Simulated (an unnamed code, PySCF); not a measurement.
pyrazole (C3H4N2), SMILES c1cn[nH]c1.

Coordinates come from a B3LYP-D3(BJ)/def2-SVP optimisation.

Vertical ionisation energy (IE) and electron affinity (EA) in eV. Rows of orbital energies are one-electron estimates. Where ΔSCF, EOM or ADC give a negative EA the extra electron is unbound and the value depends on the basis.

| level | IE | EA |
|---|---|---|
| −ε(HOMO), −ε(LUMO), PBE0/def2-TZVP (PySCF) | 7.20 | -0.40 |
| −ε(HOMO), −ε(LUMO), PBE/def2-TZVP (PySCF) | 6.12 | 0.59 |
| ΔSCF, PBE0/def2-SVPD (unnamed code), final states of multiplicity 2 and 2 | 9.48 | -1.98 |
| ΔSCF, PBE/def2-SVPD (unnamed code), final states of multiplicity 2 and 2 | 9.53 | -1.83 |

**Question.** What vertical singlet–triplet gap does ΔSCF give with PBE0/def2-SVPD (unnamed code) and with PBE/def2-SVPD (unnamed code)? (An estimate is asked for; the answer gives what the named calculation found.)

**Answer.** 4.65 and 4.82 eV (triplet above singlet where positive).
